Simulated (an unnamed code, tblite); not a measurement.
Cost and result up the ladder for In(SeMe2)Cl3 (C2H6Cl3InSe) (13 atoms). The state is a singlet with charge 0. Geometry: B3LYP-D4/def2-SVP.

```
atom   x (Å)   y (Å)   z (Å)
 In1   0.719   1.151   1.651
 Se2   0.690  -1.000  -0.092
  C3   0.639   0.069  -1.739
  C4  -1.238  -1.316   0.119
  H5  -0.054   0.909  -1.595
  H6   0.333  -0.576  -2.572
  H7   1.659   0.442  -1.899
  H8  -1.764  -0.357   0.029
  H9  -1.568  -2.037  -0.639
 H10  -1.372  -1.725   1.129
Cl11   2.901   2.017   1.384
Cl12   0.085   0.046   3.647
Cl13  -1.030   2.378   0.576
```

The unnamed code on 2 threads of AMD EPYC 7R13 on a shared host and a share (18 GiB) of an NVIDIA H100 80GB HBM3; xTB runs through tblite on one thread. Times are rough, summed over both states, and most runs start from the orbitals of an earlier one. PBE0-D4/def2-TZVP serves as the yardstick here, not as an exact answer. The other state is a triplet.

In the def2 sets In takes a core potential; there is no spin–orbit coupling. The xTB rows come from tblite. HOMO above LUMO, or a gap near zero within one spin, warns that the state may not be the lowest or that an electron is smeared out.

xTB has no spin-polarisation term.

| level | functions | wall time |
| --- | --- | --- |
| GFN2-xTB | 59 | – |
| GFN1-xTB | 65 | – |
| r2SCAN-D4/def2-TZVP | 307 | 19 s |
| PBE0-D4/def2-TZVP | 307 | 19 s |
| PBE-D4/def2-TZVP | 307 | 19 s |

(1) Estimate what each level gives for the vertical triplet (eV).

Results:

(1) 
| level | vertical triplet (eV) | difference from PBE0-D4/def2-TZVP (eV) | remarks |
| --- | --- | --- | --- |
| GFN2-xTB | 3.36 | -1.37 | – |
| GFN1-xTB | 4.21 | -0.52 | – |
| r2SCAN-D4/def2-TZVP | 4.45 | -0.27 | gap within one spin near zero (triplet) |
| PBE0-D4/def2-TZVP | 4.73 | 0.00 | – |
| PBE-D4/def2-TZVP | 4.12 | -0.61 | gap within one spin near zero (triplet) |
